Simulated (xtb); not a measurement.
xtb input:

```bash
xtb mol.xyz --gfn 1 --sp --chrg -1 --uhf 0
```
mol.xyz:
```
3

In     0.67351090     0.03819851    -0.08033283
Cl    -1.21404545     1.40627265    -1.23000735
Cl    -0.72725068    -1.51637424     1.46155493
```

Q: Predict the final energy.

A: -10.43940 Eh (GFN1-xTB).
